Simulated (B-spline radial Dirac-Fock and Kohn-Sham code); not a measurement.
# Energy-loss ionisation edge N3 of Os

System: the Os atom in the configuration 1s2 2s2 2p6 3s2 3p6 3d10 4s2 4p6 4d10 4f14 5s2 5p6 5d6 6s2. The computed values come from a radial atomic solver: the first Born approximation with generalised oscillator strengths from a Dirac-Hartree-Slater potential (longitudinal and transverse terms; continuum final states only, so no white lines or fine structure). The edge is taken at 470.7 eV (tabulated value).

Edge shape dσ/dE in barn per eV:

```tsv
E − edge (eV)	80 kV, 10 mrad	200 kV, 10 mrad	200 kV, 100 mrad
1	9.40	8.46	15.0
3	9.72	8.73	15.3
6	10.0	8.95	15.4
10	10.2	9.11	15.6
15	10.2	9.18	15.7
20	10.2	9.12	15.7
30	9.78	8.82	15.4
40	9.31	8.45	14.9
50	8.85	8.09	14.4
65	8.25	7.62	13.7
80	7.73	7.21	13.1
100	7.10	6.71	12.4
125	6.39	6.13	11.8
150	5.76	5.62	11.2
200	4.71	4.74	10.4
250	3.86	4.00	9.54
300	3.19	3.40	8.74
```

For the first setting the maximum lies 15 eV above the edge. The intensity 300 eV above the edge is 31 % of the maximum.
